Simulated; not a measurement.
C3H12AlSb⁺, that is Al(SbMe3)H3 with one electron fewer. Charge 1, multiplicity 2. Geometry r2SCAN-D4/def2-SVP, that of the neutral singlet; atoms count from 1.

```csv
atom,x (Å),y (Å),z (Å)
Al1,2.4929,1.4663,-0.2818
Sb2,0.1179,0.0563,-0.0120
C3,-1.2000,0.5724,1.6141
C4,-1.3078,0.1314,-1.6273
C5,0.1771,-2.0794,0.2772
H6,-2.0978,-0.0619,1.5825
H7,-1.4879,1.6295,1.5255
H8,-0.6731,0.4247,2.5674
H9,-1.5931,1.1774,-1.8083
H10,-0.8460,-0.2753,-2.5382
H11,-2.1987,-0.4581,-1.3664
H12,0.6893,-2.5461,-0.5761
H13,0.7360,-2.3056,1.1963
H14,-0.8467,-2.4727,0.3577
H15,3.0574,1.2438,1.2029
H16,1.8461,2.8906,-0.6390
H17,3.1345,0.6068,-1.4744
```

In the def2 sets Sb takes a core potential; there is no spin–orbit coupling.

**Question.** Estimate the Mulliken populations from the PBE0/def2-TZVP orbitals of the program.

**Answer.** 
```json
{"atom": "Al1", "charge (e)": "0.17", "spin (α − β)": "0.12"}
{"atom": "Sb2", "charge (e)": "0.76", "spin (α − β)": "0.47"}
{"atom": "C3", "charge (e)": "-0.52", "spin (α − β)": "0.07"}
{"atom": "C4", "charge (e)": "-0.52", "spin (α − β)": "0.07"}
{"atom": "C5", "charge (e)": "-0.52", "spin (α − β)": "0.08"}
{"atom": "H6", "charge (e)": "0.19", "spin (α − β)": "0.02"}
{"atom": "H7", "charge (e)": "0.20", "spin (α − β)": "0.00"}
{"atom": "H8", "charge (e)": "0.20", "spin (α − β)": "0.00"}
{"atom": "H9", "charge (e)": "0.20", "spin (α − β)": "0.00"}
{"atom": "H10", "charge (e)": "0.20", "spin (α − β)": "0.00"}
{"atom": "H11", "charge (e)": "0.19", "spin (α − β)": "0.02"}
{"atom": "H12", "charge (e)": "0.20", "spin (α − β)": "0.00"}
{"atom": "H13", "charge (e)": "0.20", "spin (α − β)": "0.00"}
{"atom": "H14", "charge (e)": "0.19", "spin (α − β)": "0.02"}
{"atom": "H15", "charge (e)": "-0.05", "spin (α − β)": "0.04"}
{"atom": "H16", "charge (e)": "-0.05", "spin (α − β)": "0.06"}
{"atom": "H17", "charge (e)": "-0.06", "spin (α − β)": "0.04"}
```
Mulliken values depend strongly on the basis.

**Question.** Where does the spin sit?

**Answer.** Summed by element: Al 0.12, Sb 0.47, C 0.23, H 0.18, of 1 unpaired in all. Largest on single atoms: Sb2 0.47, Al1 0.12, C5 0.08.

**Question.** And the Mayer bond orders between heavy atoms (over 0.3)?

**Answer.** Al1–Sb2 0.44 (2.78 Å); Sb2–C3 0.97 (2.16 Å); Sb2–C4 0.97 (2.16 Å); Sb2–C5 0.97 (2.16 Å).
